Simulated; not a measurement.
Results at the PBE0-D4/def2-TZVP geometry: HOMO–LUMO gap (B3LYP/def2-TZVPP) 6.71 eV; LUMO energy (ωB97M-V/def2-TZVPP) 2.19 eV; HOMO energy (B3LYP/def2-TZVPP) -6.89 eV.

Question: Which molecule gave them?
A. `C/C=C/Cl`
B. `COC(=O)C1CC1`
C. `CCC#CCCCCC`
D. `N#CC=C=O`

Answer: A. The others give `N#CC=C=O`: 5.23, 0.19, -7.68; `CCC#CCCCCC`: 7.56, 2.44, -6.82; `COC(=O)C1CC1`: 7.61, 2.62, -7.51.

B3LYP here is the variant with VWN-RPA as its local correlation; programs differ in this.

Wall-clock times of runs on species here: PBE0-D4/def2-TZVP vibrational analysis (3 runs), 32 s to 4.7 min each. They ran on 2 to 4 threads of various AMD EPYC, Arm Neoverse and Intel Xeon processors, plus one NVIDIA H100 GPU for one of the runs. Shared hosts and GPUs; development build.
